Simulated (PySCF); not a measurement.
NO, charge -1, singlet, geometry from GFN2-xTB (a state made from the parent by changing its charge) (in this run its highest filled SCF level lies above zero, so its values depend strongly on the basis, on diffuse functions most of all). Base run: M062X/6-31G (PySCF).

The PySCF input:
```python
from pyscf import gto, scf, dft, solvent

mol = gto.Mole()
mol.atom = '''
    N    -0.00000000   -0.00000000   -0.69049314
    O     0.00000000    0.00000000    0.60418149
'''
mol.basis = '6-31g'
mol.charge = -1
mol.verbose = 3
mol.build()

mf = dft.RKS(mol)
mf.xc = 'm062x'
mf.kernel()
```

Each row names what was changed in the base input (with any setting that the change needs).

```json
[
 {"change": "base", "ΔE vs base (kcal/mol)": "0.000", "HOMO-LUMO gap (eV)": "5.19"},
 {"change": "model = IEF-PCM; solvent = water", "ΔE vs base (kcal/mol)": "-77.2", "HOMO-LUMO gap (eV)": "5.30"},
 {"change": "model = ddCOSMO; solvent = water", "ΔE vs base (kcal/mol)": "-73.1", "HOMO-LUMO gap (eV)": "5.27"},
 {"change": "model = IEF-PCM; solvent = water; vdw_scale = 1.1", "ΔE vs base (kcal/mol)": "-82.3", "HOMO-LUMO gap (eV)": "5.34"},
 {"change": "model = IEF-PCM; solvent = water; vdw_scale = 1.4", "ΔE vs base (kcal/mol)": "-67.8", "HOMO-LUMO gap (eV)": "5.24"},
 {"change": "model = IEF-PCM; solvent = water; lebedev_order = 11", "ΔE vs base (kcal/mol)": "-76.6", "HOMO-LUMO gap (eV)": "5.29"},
 {"change": "model = IEF-PCM; solvent = dimethylsulfoxide", "ΔE vs base (kcal/mol)": "-76.6", "HOMO-LUMO gap (eV)": "5.30"},
 {"change": "model = COSMO; solvent = water", "ΔE vs base (kcal/mol)": "[?]", "HOMO-LUMO gap (eV)": "5.30"},
 {"change": "model = IEF-PCM; solvent = water; vdw_scale = 1.0", "ΔE vs base (kcal/mol)": "[?]", "HOMO-LUMO gap (eV)": "[?]"},
 {"change": "model = C-PCM; solvent = water", "ΔE vs base (kcal/mol)": "-77.2", "HOMO-LUMO gap (eV)": "5.30"},
 {"change": "model = IEF-PCM; solvent = water; r_probe = 0.5", "ΔE vs base (kcal/mol)": "[?]", "HOMO-LUMO gap (eV)": "[?]"},
 {"change": "model = IEF-PCM; solvent = toluene", "ΔE vs base (kcal/mol)": "-45.17", "HOMO-LUMO gap (eV)": "5.24"}
]
```

### Question
What belongs in the gaps?

### Answer

- model = COSMO; solvent = water, ΔE vs base (kcal/mol): -76.8
- model = IEF-PCM; solvent = water; vdw_scale = 1.0, ΔE vs base (kcal/mol): -86.9
- model = IEF-PCM; solvent = water; vdw_scale = 1.0, HOMO-LUMO gap (eV): 5.41
- model = IEF-PCM; solvent = water; r_probe = 0.5, ΔE vs base (kcal/mol): -62.70
- model = IEF-PCM; solvent = water; r_probe = 0.5, HOMO-LUMO gap (eV): 5.23

The base is the gas phase, so ΔE is the electrostatic part of solvation at a fixed geometry, without cavity and dispersion terms.

The gas-phase anion may not be bound at this level, which the solvent then changes.
